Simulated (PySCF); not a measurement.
## Ionisation energy of Ra⁴⁹⁺ by level of theory

Ra⁴⁹⁺ [Kr] 4d3 (4F) → Ra⁵⁰⁺ [Kr] 4d2 (3F), as a difference of total energies. All numbers are calculated (PySCF 2.14, the non-relativistic Hamiltonian (point nucleus), in an uncontracted even-tempered set (17 s from 6.1 bohr⁻², ratio 2.5; 12 p from 8 bohr⁻², ratio 2.5; 8 d from 8 bohr⁻², ratio 2.5; 4 f from 34 bohr⁻², ratio 2.7; 3 g from 51 bohr⁻², ratio 2.7)). Correlated levels: outer shells: [Ar] 3d10 frozen; virtual orbitals above 40 to 60 times the deepest correlated orbital energy dropped. The calculations carry no spin-orbit coupling.

```
                method  ionisation energy (eV)
                   UHF                  2700.2
                   LDA                  2702.0
                   PBE                  2702.0
                  PBE0                  2702.0
                r2SCAN                  2702.3
                revPBE                  2702.0
                  PW91                  2702.3
    MP2 (outer shells)                  2699.8
SCS-MP2 (outer shells)                  2699.7
```

Spin-orbit coupling is strong in these open shells (close to jj coupling). The scalar numbers leave it out and a first-order estimate fails, so it can dominate the gap to the real levels.

The gap to the reference is mostly relativistic.

For comparison: 2731 ± 4 eV (theoretical estimate listed by NIST; NIST Atomic Spectra Database, ionization energies).
